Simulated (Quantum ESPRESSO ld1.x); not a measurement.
Pa36+, configuration [Kr] 4d10 4f9. All-electron calculation, scalar-relativistic Kohn-Sham, LDA (Slater exchange, VWN5 correlation), spin-polarised, spherical densities, point nucleus; open shells are filled with parallel spins first. Program: ld1.x of Quantum ESPRESSO 7.5.

Unscreened Slater integrals over Kohn-Sham orbitals (cm^-1). They are taken over the spin-up orbitals. Empty in this configuration: 5p, 5s.

integral,value
"F0(5p,5p)",314010
"F2(5p,5p)",167520
"F0(5p,5s)",323880
"G1(5p,5s)",216310
"F0(5p,4f)",381900
"F2(5p,4f)",130010
"G2(5p,4f)",38201
"G4(5p,4f)",36742
"F0(5p,4d)",378500
"F2(5p,4d)",134520
"G1(5p,4d)",38166
"G3(5p,4d)",39348
"F0(5s,5s)",335370
"F0(5s,4f)",401730
"G3(5s,4f)",44885
"F0(5s,4d)",397880
"G2(5s,4d)",47790
"F0(4f,4f)",608130
"F2(4f,4f)",321440
"F4(4f,4f)",209560
"F6(4f,4f)",153260
"F0(4f,4d)",584850
"F2(4f,4d)",292120
"F4(4f,4d)",189830
"G1(4f,4d)",307920
"G3(4f,4d)",209640
"G5(4f,4d)",153180
"F0(4d,4d)",573020
"F2(4d,4d)",292450
"F4(4d,4d)",198390

Derived for the open shells (J is the average intra-shell exchange parameter used in DFT+U). 4f: F4/F2 = 0.652, F6/F2 = 0.477, J = (286 F2 + 195 F4 + 250 F6)/6435 = 26590 cm^-1.

Time and hardware: the calculation behind this needed 0.93 s of wall time on one thread (processor not recorded).
